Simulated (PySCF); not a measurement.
Geometries of 7 isomers of C3H9NSi, from PySCF, PBE0-D3(BJ)/def2-SVP geometry optimisation, gas phase. One conformer each, no zero-point energy, no frequencies.

**Question.** Which isomer lies lowest at this level?
A.
```xyz
14
angstrom
C      2.060   -0.025    1.056
C      1.194    0.547    0.213
C      0.547   -0.111   -0.960
Si    -1.218   -0.637   -0.531
N     -2.044    0.706    0.196
H      2.403   -1.055    0.913
H      2.460    0.518    1.915
H      0.883    1.582    0.406
H      1.107   -1.006   -1.279
H      0.493    0.581   -1.817
H     -1.113   -1.867    0.326
H     -1.993   -0.999   -1.759
H     -3.058    0.714    0.171
H     -1.718    1.040    1.097
```
B.
```xyz
14
angstrom
C     -2.254   -0.012    0.299
N     -1.107   -0.567   -0.381
Si     0.353    0.281   -0.716
C      1.525    0.599    0.685
C      1.962   -0.527   -0.281
H     -3.009    0.431   -0.378
H     -2.764   -0.776    0.911
H     -1.929    0.781    0.990
H     -1.311   -1.396   -0.927
H      0.360    1.263   -1.834
H      2.138    1.507    0.690
H      1.239    0.281    1.694
H      1.948   -1.543    0.128
H      2.853   -0.332   -0.890
```
C.
```xyz
14
angstrom
C     -0.850   -1.130    0.676
C     -0.413    0.291    0.412
C     -1.475    1.331    0.652
N      0.737    0.651    0.015
Si     2.199   -0.202   -0.371
H     -1.308   -1.215    1.675
H     -1.628   -1.419   -0.050
H     -0.019   -1.842    0.600
H     -2.390    1.096    0.085
H     -1.759    1.347    1.718
H     -1.102    2.321    0.362
H      2.502    0.055   -1.811
H      2.199   -1.692   -0.160
H      3.293    0.375    0.464
```
D.
```xyz
14
angstrom
C     -0.300   -1.136    0.370
C      1.147   -0.648    0.283
N      1.098    0.803    0.330
Si    -0.391    1.468   -0.267
C     -1.182   -0.234   -0.507
H     -0.375   -2.198    0.087
H     -0.631   -1.057    1.419
H      1.739   -1.056    1.121
H      1.615   -1.029   -0.650
H      1.982    1.286    0.412
H     -0.274    2.250   -1.543
H     -1.089    2.363    0.713
H     -2.247   -0.300   -0.242
H     -1.092   -0.512   -1.571
```
E.
```xyz
14
angstrom
Si     1.969    0.789    0.077
N      0.818   -0.401    0.602
C     -0.556   -0.101    0.841
C     -1.603   -1.053    0.343
C     -1.417    0.274   -0.331
H      3.286    0.092   -0.023
H      1.574    1.335   -1.257
H      2.126    1.964    1.000
H      1.169   -1.172    1.160
H     -0.797    0.417    1.782
H     -2.494   -1.217    0.955
H     -1.239   -1.936   -0.190
H     -0.940    0.273   -1.315
H     -2.174    1.049   -0.190
```
F.
```xyz
14
angstrom
C     -2.108   -0.253    0.066
C     -0.929    0.529   -0.502
C     -0.007    1.027    0.576
N      1.238    0.853    0.701
Si     2.425    0.003   -0.251
H     -2.805   -0.552   -0.730
H     -2.673    0.348    0.796
H     -1.769   -1.166    0.579
H     -1.306    1.416   -1.043
H     -0.367   -0.076   -1.231
H     -0.526    1.624    1.358
H      3.087   -0.985    0.649
H      1.928   -0.736   -1.464
H      3.429    1.009   -0.705
```
G.
```xyz
14
angstrom
C     -2.675    0.165    0.132
C     -1.493    0.470   -0.404
C     -0.307   -0.446   -0.437
N      0.856    0.169    0.164
Si     2.487   -0.062   -0.365
H     -2.855   -0.813    0.591
H     -3.508    0.873    0.128
H     -1.328    1.461   -0.846
H     -0.064   -0.674   -1.491
H     -0.579   -1.414    0.030
H      0.695    0.492    1.112
H      3.089   -1.407   -0.065
H      3.330    0.969    0.310
H      2.528    0.106   -1.851
```

**Answer.** D. That is `C1CN[SiH2]C1`, 14.6 kcal/mol below the next.

```tsv
SMILES	atoms numbered as above	E (Eh)	relative (kcal/mol)	relative (kJ/mol)	dipole (D)
C1CN[SiH2]C1	[CH2:1]1[CH2:2][NH:3][SiH2:4][CH2:5]1	-463.46034	0.0	0.0	0.97
C=CC[SiH2]N	[CH2:1]=[CH:2][CH2:3][SiH2:4][NH2:5]	-463.43704	14.6	61.2	1.04
CC(C)=N[SiH3]	[CH3:1][C:2]([CH3:3])=[N:4][SiH3:5]	-463.43213	17.7	74.1	2.35
CC/C=N\[SiH3]	[CH3:1][CH2:2]/[CH:3]=[N:4]\[SiH3:5]	-463.42168	24.3	101.5	2.22
[SiH3]NC1CC1	[SiH3:1][NH:2][CH:3]1[CH2:4][CH2:5]1	-463.41614	27.7	116.1	1.09
C=CCN[SiH3]	[CH2:1]=[CH:2][CH2:3][NH:4][SiH3:5]	-463.41362	29.3	122.7	0.94
CN[SiH]1CC1	[CH3:1][NH:2][SiH:3]1[CH2:4][CH2:5]1	-463.41343	29.4	123.2	1.35
```

As drawn, the highest has a three-membered ring, which the lowest lacks.

Timing: 7 timed runs behind this (PBE0-D3(BJ)/def2-SVP geometry optimisation; inputs of 14 atoms) took 31 to 75 s of wall time each (median 46 s), on one thread of various AMD EPYC and Arm Neoverse processors (where recorded). Some hosts were shared, so the times are rough.
